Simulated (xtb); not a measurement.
BI₂, charge +1, singlet, from a rough starting geometry (a state made from the parent by changing its charge); GFN2-xTB (xtb).

Here is a job for xtb.
```
$ xtb mol.xyz --gfn 2 --chrg 1 --opt vtight --json

# file mol.xyz
3

I     -1.96910272    -0.00869470     0.06795096
B     -0.01460344    -0.05686642     0.02145255
I      1.93443117     0.11401131    -0.04659068
```

The log (banner, timings and long lists left out):

```
   ID    Z sym.   atoms
    1   53 I      1, 3
    2    5 B      2

           -------------------------------------------------
          |                Calculation Setup                |
           -------------------------------------------------

           -------------------------------------------------
          |                 G F N 2 - x T B                 |
           -------------------------------------------------

          ...................................................
          :                      SETUP                      :
          :.................................................:
          :  # basis functions                  24          :
          :  # atomic orbitals                  22          :
          :  # shells                            8          :
          :  # electrons                        16          :
          :  max. iterations                   250          :
          :  Hamiltonian                  GFN2-xTB          :
          :  restarted?                      false          :
          :  GBSA solvation                  false          :
          :  PC potential                    false          :
          :  electronic temp.          300.0000000     K    :
          :  accuracy                    1.0000000          :
          :  -> integral cutoff          0.2500000E+02      :
          :  -> integral neglect         0.1000000E-07      :
          :  -> SCF convergence          0.1000000E-05 Eh   :
          :  -> wf. convergence          0.1000000E-03 e    :
          :  Broyden damping             0.4000000          :
          :  net charge                          1          :
          :  unpaired electrons                  0          :
          ...................................................

 iter      E             dE          RMSdq      gap      omega  full diag
   1     -8.0840544 -0.808405E+01  0.119E+01    5.38       0.0  T
   2     -7.2121670  0.871887E+00  0.201E+01    1.95       1.0  T
   3     -8.4402817 -0.122811E+01  0.685E+00    3.71       1.0  T
   4     -8.4457702 -0.548843E-02  0.335E+00    3.80       1.0  T
   5     -8.4459337 -0.163490E-03  0.214E+00    3.82       1.0  T
   6     -8.4462186 -0.284988E-03  0.342E-01    3.86       1.0  T
   7     -8.4461382  0.804152E-04  0.251E-01    3.83       1.0  T
   8     -8.4462239 -0.856821E-04  0.103E-01    3.84       1.0  T
   9     -8.4462470 -0.231217E-04  0.225E-02    3.85       2.6  T
  10     -8.4462435  0.352837E-05  0.398E-02    3.84       1.4  T
  11     -8.4462470 -0.352449E-05  0.710E-03    3.85       8.1  T
  12     -8.4462471 -0.693897E-07  0.203E-03    3.85      28.4  T
  13     -8.4462471 -0.780585E-08  0.634E-04    3.85      91.1  T
  14     -8.4462471 -0.851351E-09  0.225E-04    3.85     256.6  T

   *** convergence criteria satisfied after 14 iterations ***

         :::::::::::::::::::::::::::::::::::::::::::::::::::::
         ::                     SUMMARY                     ::
         :::::::::::::::::::::::::::::::::::::::::::::::::::::
         :: total energy              -8.391309768017 Eh    ::
         :: gradient norm              0.019728435254 Eh/a0 ::
         :: HOMO-LUMO gap              3.846421994182 eV    ::
         ::.................................................::
         :: SCC energy                -8.446247160870 Eh    ::
         :: -> isotropic ES            0.146703229912 Eh    ::
         :: -> anisotropic ES          0.001504194385 Eh    ::
         :: -> anisotropic XC         -0.001680631334 Eh    ::
         :: -> dispersion             -0.002276609684 Eh    ::
         :: repulsion energy           0.054937392853 Eh    ::
         :: add. restraining           0.000000000000 Eh    ::
         :: total charge               1.000000000000 e     ::
         :::::::::::::::::::::::::::::::::::::::::::::::::::::

      -----------------------------------------------------------
     |                   =====================                   |
     |                        A N C O P T                        |
     |                   =====================                   |
     |               Approximate Normal Coordinate               |
     |                Rational Function Optimizer                |
      -----------------------------------------------------------
      -----------------------------------------------------------
     |                   =====================                   |
     |                        A N C O P T                        |
     |                   =====================                   |
     |               Approximate Normal Coordinate               |
     |                Rational Function Optimizer                |
      -----------------------------------------------------------

          ...................................................
          :                      SETUP                      :
          :.................................................:
          :   optimization level         verytight          :
          :   max. optcycles                   200          :
          :   ANC micro-cycles                  20          :
          :   degrees of freedom                 3          :
          :.................................................:
          :   RF solver                   davidson          :
          :   write xtbopt.log                true          :
          :   linear?                        false          :
          :   energy convergence         0.1000000E-06 Eh   :
          :   grad. convergence          0.2000000E-03 Eh/α :
          :   maxmium RF displ.          1.0000000          :
          :   Hlow (freq-cutoff)         0.1000000E-01      :
          :   Hmax (freq-cutoff)         5.0000000          :
          :   S6 in model hess.         20.0000000          :
          ...................................................

generating ANC from exact Hessian ...
Using Lindh-Hessian (1995)
[...]
 * total energy  :    -8.3913098 Eh     change       -0.4376943E-10 Eh
 * total energy  :    -8.3918349 Eh     change       -0.5250902E-03 Eh
 * total energy  :    -8.3921539 Eh     change       -0.3190836E-03 Eh
 * total energy  :    -8.3921625 Eh     change       -0.8567929E-05 Eh
 * total energy  :    -8.3921653 Eh     change       -0.2750368E-05 Eh
 * total energy  :    -8.3921653 Eh     change       -0.7503502E-08 Eh
   *** GEOMETRY OPTIMIZATION CONVERGED AFTER 6 ITERATIONS ***
[...]
          :  PC potential                    false          :
          :  electronic temp.          300.0000000     K    :
          :  accuracy                    1.0000000          :
          :  -> integral cutoff          0.2500000E+02      :
          :  -> integral neglect         0.1000000E-07      :
          :  -> SCF convergence          0.1000000E-05 Eh   :
          :  -> wf. convergence          0.1000000E-03 e    :
          :  Broyden damping             0.4000000          :
          :  net charge                          1          :
          :  unpaired electrons                  0          :
          ...................................................

 iter      E             dE          RMSdq      gap      omega  full diag
   1     -8.4399162 -0.843992E+01  0.548E-05    3.77       0.0  T
   2     -8.4399162 -0.257572E-12  0.444E-05    3.77    1299.4  T
   3     -8.4399162 -0.136779E-12  0.319E-05    3.77    1810.2  T

   *** convergence criteria satisfied after 3 iterations ***

         :::::::::::::::::::::::::::::::::::::::::::::::::::::
         ::                     SUMMARY                     ::
         :::::::::::::::::::::::::::::::::::::::::::::::::::::
         :: total energy              -8.392165267707 Eh    ::
         :: gradient norm              0.000131679607 Eh/a0 ::
         :: HOMO-LUMO gap              3.769942022766 eV    ::
         ::.................................................::
         :: SCC energy                -8.439916305626 Eh    ::
         :: -> isotropic ES            0.146173993330 Eh    ::
         :: -> anisotropic ES          0.001145416624 Eh    ::
         :: -> anisotropic XC         -0.001562807848 Eh    ::
         :: -> dispersion             -0.002265841760 Eh    ::
         :: repulsion energy           0.047751037919 Eh    ::
         :: add. restraining           0.000000000000 Eh    ::
         :: total charge               1.000000000000 e     ::
         :::::::::::::::::::::::::::::::::::::::::::::::::::::

           -------------------------------------------------
          |                Property Printout                |
           -------------------------------------------------

    * Orbital Energies and Occupations

         #    Occupation            Energy/Eh            Energy/eV
      -------------------------------------------------------------
         1        2.0000           -1.0092290             -27.4625
         2        2.0000           -1.0028926             -27.2901
         3        2.0000           -0.7821344             -21.2830
         4        2.0000           -0.7454357             -20.2843
         5        2.0000           -0.7194424             -19.5770
         6        2.0000           -0.7194424             -19.5770
         7        2.0000           -0.6833777             -18.5957
         8        2.0000           -0.6833777             -18.5957 (HOMO)
         9                         -0.5448348             -14.8257 (LUMO)
        10                         -0.5448348             -14.8257
        11                         -0.4169599             -11.3461
        12                         -0.3634998              -9.8913
        13                         -0.2818770              -7.6703
        14                         -0.2818770              -7.6703
        15                         -0.2777771              -7.5587
        16                         -0.2777771              -7.5587
        17                         -0.2704272              -7.3587
        18                         -0.2704272              -7.3587
        19                         -0.1205046              -3.2791
       ...                                ...                  ...
        22                          0.7813142              21.2606
      -------------------------------------------------------------
                  HL-Gap            0.1385428 Eh            3.7699 eV
             Fermi-level           -0.6141063 Eh          -16.7107 eV

     #   Z          covCN         q      C6AA      α(0)
     1  53 I        0.985     0.306   350.316    32.310
     2   5 B        1.783     0.388    32.977    12.099
     3  53 I        0.985     0.306   350.320    32.310

 Mol. C6AA /au·bohr⁶  :       1860.233790
 Mol. C8AA /au·bohr⁸  :     155790.892065
 Mol. α(0) /au        :         76.719375

Wiberg/Mayer (AO) data.
largest (>0.10) Wiberg bond orders for each atom

 ---------------------------------------------------------------------------
     #   Z sym  total        # sym  WBO       # sym  WBO       # sym  WBO
 ---------------------------------------------------------------------------
     1  53 I    1.875 --     2 B    1.729     3 I    0.146
     2   5 B    3.458 --     1 I    1.729     3 I    1.729
     3  53 I    1.875 --     2 B    1.729     1 I    0.146
 ---------------------------------------------------------------------------

Topologies differ in total number of bonds
Writing topology from bond orders to xtbtopo.mol

molecular dipole:
                 x           y           z       tot (Debye)
 q only:       -0.031       0.030       0.027
   full:       -0.031       0.030       0.027       0.130
molecular quadrupole (traceless):
                xx          xy          yy          xz          yz          zz
 q only:        8.512       0.400      -4.255      -0.376      -0.011      -4.257
  q+dip:        5.444       0.256      -2.721      -0.241      -0.006      -2.723
   full:        4.544       0.213      -2.272      -0.201      -0.005      -2.273

optimized geometry written to: xtbopt.xyz

           -------------------------------------------------
          | TOTAL ENERGY               -8.392165267707 Eh   |
          | GRADIENT NORM               0.000131679607 Eh/α |
          | HOMO-LUMO GAP               3.769942022766 eV   |
           -------------------------------------------------

normal termination of xtb
```
